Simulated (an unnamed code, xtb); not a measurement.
One start, two levels: H3O4Si (intended: SMILES [O][Si](O)(O)O), torsions set: O3-Si2-O4-H7 = 60 deg, O3-Si2-O5-H8 = 0 deg.

```xyz
8

O     -0.4894     0.0978     1.8508
Si    -0.1279     0.0700     0.3051
O      0.8300    -1.1120    -0.2350
O     -1.2948     0.2934    -0.7899
O      0.7782     1.4595     0.4619
H      0.4766    -1.7752    -0.8201
H     -1.8757    -0.4323    -1.0009
H      1.7031     1.3991     0.2282
```
Charge 0, spin multiplicity 2.

With GFN2-xTB (xtb 6.7.1) the first stationary point (minimum) lies 0.338 eV below the start; the intended bonds are there; point group C1.

### Question
What does PBE0/def2-TZVP, unrestricted (unnamed code) give from the same start?

### Answer
The same connectivity: the first stationary point (minimum) lies 0.46 eV below the start; the intended bonds are there; point group C1.
Bonds (Å): O1–Si2 1.656, Si2–O3 1.622, Si2–O4 1.624, Si2–O5 1.631, O3–H6 0.959, O4–H7 0.958, O5–H8 0.959; angles (°): O1–Si2–O3 107.0, O1–Si2–O4 116.5, O1–Si2–O5 102.2, O3–Si2–O4 106.6, O3–Si2–O5 116.6, O4–Si2–O5 108.2, Si2–O3–H6 116.9, Si2–O4–H7 118.2, Si2–O5–H8 117.7. GFN2-xTB: This xTB method has no spin polarisation; the multiplicity only sets the occupations.
PBE0: <S²> = 0.75. Bonds are judged by distance (1.2 times the sum of covalent radii, 1.32 for bridging hydrogen, 1.5 where pieces are held stiffly; atoms across a flat four-ring of two O, N, S or halogen bridges, and doubly bridged s-block atoms, are not joined).
